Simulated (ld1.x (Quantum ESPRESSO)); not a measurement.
**Pseudopotential generation for Ag (Z = 47): ultrasoft, PBEsol, scalar-relativistic.**

ld1.x (Quantum ESPRESSO) 7.5 input, shortened:

```
&input
   title='Ag', zed=47., rel=1, dft='PBESOL', iswitch=3,
   config='[Kr] 4d10 5s1 5p0'
 /
 &inputp
   pseudotype=3, tm=.true., lloc=-1, rcloc=1.50,
   nlcc=.false.
 /
6
5S  1  0   1.00   0.00  1.90  2.00  0.0
5S  1  0   0.00   1.80  1.90  2.00  0.0
5P  2  1   0.00   0.00  2.15  2.75  0.0
5P  2  1   0.00   1.25  2.15  2.75  0.0
4D  3  2  10.00   0.00  1.80  2.20  0.0
4D  3  2   0.00   0.25  1.80  2.20  0.0
 &test
   configts(1)='4d10 5s1 5p0'
 /
```

All-electron outer shells of the reference configuration (PBEsol, scalar-relativistic, ld1.x):

```
shell  level (eV)  outermost node (bohr)  outermost maximum (bohr)
   4s      -94.97                   0.44                      0.82
   4p      -58.51                   0.44                      0.87
   4d       -7.45                   0.43                      1.04
   5s       -4.42                   1.11                      2.49
   5p       -0.67                   1.25                      3.76
```

(1) Does this generation succeed?

Results:

(1) No. ld1.x (Quantum ESPRESSO) 7.5 stopped with "run_pseudo: Errors in PS-KS equation": the pseudo-atom solver did not find the valence states with the expected number of nodes, which is the usual sign of a ghost state. Before that it printed "Warning: n=1, l=0 expected 0 nodes, found 1".

The calculation behind this lasted 0.68 s of wall time on one thread (processor not recorded).
